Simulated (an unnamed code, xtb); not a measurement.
**Relative energy of two structures of C5H8GaN**

We compare a, a singlet given by its coordinates, with b, a singlet given by its coordinates. Both are isolated molecules in the gas phase, relaxed with B3LYP/def2-SVP.

a (Å):

| atom | x (Å) | y (Å) | z (Å) |
| --- | --- | --- | --- |
| C | -2.2044 | -0.3943 | 0.2242 |
| C | -1.2910 | -1.1097 | -0.4605 |
| C | -0.2356 | -0.5281 | -1.3501 |
| C | 0.3772 | -1.4326 | -2.2949 |
| C | 0.9716 | 1.8837 | 0.7791 |
| Ga | 0.9488 | -0.0184 | 0.2445 |
| N | 0.9060 | -2.1574 | -3.0334 |
| H | -2.8972 | -0.8811 | 0.9141 |
| H | -2.3109 | 0.6873 | 0.0907 |
| H | -1.2360 | -2.1923 | -0.2971 |
| H | -0.5564 | 0.4021 | -1.8418 |
| H | 1.6576 | -1.2153 | 0.9667 |
| H | 0.9625 | 1.9868 | 1.8750 |
| H | 0.1260 | 2.4457 | 0.3555 |
| H | 1.9050 | 2.3413 | 0.4087 |

Close contacts (Å): C1–C2 1.35, C2–C3 1.50, C3–C4 1.44, C3–Ga6 2.05, C4–N7 1.16, C5–Ga6 1.98, C1–H8 1.09, C1–H9 1.10, C2–H10 1.10, C3–H11 1.10, C5–H13 1.10, C5–H14 1.10, C5–H15 1.10, Ga6–H12 1.57.

b (Å):

```xyz
15

C    -0.9651    0.1910    1.3502
C    -0.2375   -0.4382    0.4125
C     0.6873   -1.5825    0.8169
C     2.0886   -1.3113    0.4731
C    -1.3227    1.7833   -1.9857
Ga   -0.4165    0.0944   -1.4974
N     3.1836   -1.0656    0.1836
H    -1.6424    1.0152    1.1022
H    -0.9234   -0.0866    2.4133
H     0.3978   -2.5158    0.3015
H     0.6288   -1.7857    1.9012
H     0.1390   -0.8985   -2.5899
H    -0.6150    2.4308   -2.5307
H    -1.7032    2.3412   -1.1172
H    -2.1619    1.5787   -2.6712
```

Close contacts (Å): C1–C2 1.34, C2–C3 1.53, C2–Ga6 1.99, C3–C4 1.47, C4–N7 1.16, C5–Ga6 1.98, C1–H8 1.10, C1–H9 1.10, C3–H10 1.10, C3–H11 1.10, C5–H13 1.10, C5–H14 1.10, C5–H15 1.10, Ga6–H12 1.58.

Which of the two would you expect CCSD(T)/def2-SVP + ΔMP2/def2-TZVPP electronic energies to favour?

Structure a; the calculation gives E(b) − E(a) = +2.3 kcal/mol.

How the difference moves with the method:

| level | geometry | E(b) − E(a) (kcal/mol) | departure from the last row (kcal/mol) | job, with rough time for the two |
| --- | --- | --- | --- | --- |
| B3LYP/def2-SVP | B3LYP/def2-SVP | +2.9 | +0.5 | optimisation, 4.9 min |
| HF/def2-SVP | B3LYP/def2-SVP | −0.1 | −2.5 | part of the CCSD(T) run |
| MP2/def2-SVP | B3LYP/def2-SVP | +2.0 | −0.3 | part of the CCSD(T) run |
| CCSD(T)/def2-SVP | B3LYP/def2-SVP | +1.2 | −1.2 | single point |
| CCSD(T)/def2-SVP + ΔMP2/def2-TZVPP | B3LYP/def2-SVP | +2.3 |  | single point, 2.2 min |

HF/def2-SVP finds them nearly level. The largest departure from CCSD(T)/def2-SVP + ΔMP2/def2-TZVPP is that of HF/def2-SVP, 2.5 kcal/mol. Levels run at GFN2-xTB geometries aren't shown. The last row adds to CCSD(T) the change of the MP2 difference between the two basis sets, here +1.2 kcal/mol.

With thermal terms from frequencies at re-optimised GFN2-xTB minima (ideal gas, soft modes damped towards free rotors, one conformer each, 298.15 K, 1 atm): on the last row, ΔE + ΔZPE = +2.4, ΔH = +2.3, ΔG = +2.8 kcal/mol.

The correlated steps freeze 15 core orbitals; the filled d shell of Ga is correlated, in a basis made for valence electrons. Run with the unnamed code, xtb 6.7.1; the last row on 4 threads of Arm Neoverse V1 on a shared host.

Wall times with 15 atoms in the input: unnamed code (10 runs), 0.32 s to 2.9 min each. They ran on 4 threads of Arm Neoverse V1. The machines were shared, so the times are rough. The unnamed code was a development build.
